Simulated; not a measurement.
Total energies of Al(py)Cl3 (C₅H₅AlCl₃N) from the program at PBE-D4/def2-TZVP, gas phase (1 Eh = 27.2114 eV = 2625.5 kJ/mol). The reference geometry is relaxed at PBE-D4/def2-SVP.

```xyz
15

Al    0.732    2.359   -0.629
N     0.137    0.488   -0.186
C     0.975   -0.557   -0.372
C     0.626   -1.854    0.013
C    -0.628   -2.072    0.601
C    -1.496   -0.985    0.779
C    -1.080    0.284    0.370
H     1.935   -0.315   -0.854
H     1.333   -2.678   -0.153
H    -0.929   -3.083    0.915
H    -2.491   -1.112    1.228
H    -1.716    1.178    0.460
Cl    2.132    2.021   -2.212
Cl    1.584    3.032    1.206
Cl   -1.115    3.294   -1.165
```

```tsv
state	geometry	energy (Eh)
charge 0 singlet	reference	-1870.72948
charge 1 doublet	reference	-1870.38118
free Al atom (doublet)	–	-242.22759
free N atom (quartet)	–	-54.53214
free C atom (triplet)	–	-37.79597
free H atom (doublet)	–	-0.49962
free Cl atom (doublet)	–	-459.95840
```

(1) Work out the vertical ionisation energy to the doublet.

(2) What is the binding energy per atom against free atoms?

(1) E(charge 1 doublet) − E(charge 0 singlet) = -1870.38118 − (-1870.72948) = 0.34830 Eh = 9.48 eV. For comparison, −ε of the highest occupied level is 6.85 eV at this level, 2.63 eV less.

(2) Atoms: 1 × (-242.22759) + 1 × (-54.53214) + 5 × (-37.79597) + 5 × (-0.49962) + 3 × (-459.95840) = -1868.11288 Eh. Binding: -1868.11288 − (-1870.72948) = 2.61660 Eh = 71.20 eV, or 4.75 eV for each of 15 atoms (no zero-point energy, no counterpoise term).

At PBE-D4/def2-TZVP the gap within one spin of the charge 1 doublet nearly closes, so an electron or hole may be smeared out by delocalisation error.

Of two timed runs behind this (PBE-D4/def2-TZVP single point; inputs of 15 atoms), the shorter needed 4.5 s of wall time and the longer 9 s, on one NVIDIA H100 GPU, with 2 threads of AMD EPYC 7R13. Launch command: `dft run in.yaml --threads 2 --pin off --events-out ev --progress --plain --max-ram 32768MiB --backend cuda --devices 0, --max-vram 18GiB`. The hosts and some GPUs were shared, and the program was a development build.
